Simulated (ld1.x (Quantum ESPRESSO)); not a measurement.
Th PAW: all-electron and pseudo phase curves

```
Element                 : thorium
Generator               : ld1.x (Quantum ESPRESSO) 7.5
Type                    : PAW
Functional              : PBE
Relativity              : fully relativistic
Frozen core             : [Xe] 4f14
Valence charge          : 22
Reference configuration : 5d10 5f0 6s2 6p6 6d2 7s2 7p0
Partial waves           : 6s (bound): rcut 2.50, rcutus 3.10 bohr; 7s (bound): rcut 2.50, rcutus 3.10 bohr; 6p (bound): rcut 2.60, rcutus 3.25 bohr; 7p (bound, empty): rcut 2.60, rcutus 3.25 bohr; 5d (bound): rcut 1.20, rcutus 1.50 bohr; 6d (bound): rcut 1.20, rcutus 1.50 bohr; 5f (bound, empty): rcut 1.05, rcutus 1.15 bohr; 5f channel at 3.5 Ry: rcut 1.05, rcutus 1.15 bohr
Local potential         : all-electron potential smoothed inside 1.75 bohr (lloc = -2)
Core correction         : Bessel-smoothed model core inside 0.80 bohr
Augmentation charge     : BESSEL, radius 1.15 bohr
```

Open shells are filled in proportion to 2j + 1 (rel_dist='average').

The phase is arctan(r·u′/u) with u = r·R(r), unwrapped; energies in Ry, scanned from -9 to 5 Ry. A pole is an energy at which the radial function vanishes at the test radius. The pseudo phase is shifted by a multiple of π to meet the all-electron one at the reference energy, and phase errors are pseudo minus all-electron; the curves can meet again beyond the range given. Levels narrower than the energy grid can be missing from the lists of poles.

| channel | radius (bohr) | reference energy (Ry) | poles, all-electron | poles, pseudo | unbroken range about the reference energy with phases within 0.05 rad | phase error 1 Ry above the reference energy (rad) |
| --- | --- | --- | --- | --- | --- | --- |
| s | 3.56 | -0.32 | -3.33, 1.21 | -3.33, 1.24 | below 2.8 | +0.003 |
| p1/2 | 3.56 | -0.13 | -2.09, 2.03 | -4.05, -2.09, 1.85 | -3.9 to 3.2 | -0.022 |
| p3/2 | 3.56 | -0.08 | -1.46, 2.64 | -1.46, 2.31 | -6.6 to 0.6 | -0.048 |
| d3/2 | 3.56 | -0.25 | 0.26, 4.38 | 0.26, 4.38 | the whole range | +0.000 |
| d5/2 | 3.56 | -0.21 | 0.36, 4.55 | 0.36, 4.55 | the whole range | -0.000 |
| f5/2 | 3.56 | -0.30 | -0.23, 2.69 | -0.23, 2.69 | the whole range | +0.000 |
| f7/2 | 3.56 | -0.25 | -0.18, 2.73 | -0.18, 2.73 | the whole range | +0.000 |

The ghost test of this file was not conclusive.

Phases in the s channel:

```csv
E (Ry),all-electron,pseudo
-9.00,1.473,1.473
-8.76,1.471,1.471
-8.52,1.470,1.470
-8.28,1.468,1.468
-8.04,1.466,1.466
-7.80,1.464,1.464
-7.56,1.463,1.463
-7.32,1.461,1.461
-7.08,1.458,1.458
-6.84,1.456,1.456
-6.60,1.454,1.454
-6.36,1.451,1.451
-6.12,1.448,1.449
-5.88,1.446,1.446
-5.64,1.442,1.442
-5.40,1.439,1.439
-5.16,1.435,1.435
-4.92,1.431,1.431
-4.68,1.426,1.426
-4.44,1.421,1.421
-4.20,1.414,1.415
-3.96,1.406,1.407
-3.72,1.394,1.394
-3.48,1.355,1.355
-3.24,-1.707,-1.706
-3.00,-1.742,-1.742
-2.76,-1.758,-1.758
-2.52,-1.774,-1.773
-2.28,-1.790,-1.790
-2.04,-1.810,-1.810
-1.80,-1.835,-1.835
-1.56,-1.868,-1.868
-1.32,-1.915,-1.915
-1.08,-1.987,-1.986
-0.84,-2.112,-2.111
-0.60,-2.372,-2.372
-0.36,-3.013,-3.013
-0.12,-3.888,-3.888
0.12,-4.308,-4.306
0.36,-4.489,-4.487
0.60,-4.586,-4.583
0.84,-4.648,-4.645
1.08,-4.693,-4.689
1.32,-4.729,-4.723
1.56,-4.760,-4.752
1.80,-4.790,-4.779
2.04,-4.820,-4.805
2.28,-4.854,-4.833
2.52,-4.894,-4.864
2.76,-4.949,-4.901
3.00,-5.031,-4.948
3.24,-5.175,-5.015
3.48,-5.491,-5.120
3.72,-6.264,-5.312
3.96,-7.075,-5.723
4.20,-7.413,-6.496
4.44,-7.563,-7.110
4.68,-7.645,-7.391
4.92,-7.698,-7.530
```

The calculation behind this needed 3.7 s (wall time) on one thread (processor not recorded).
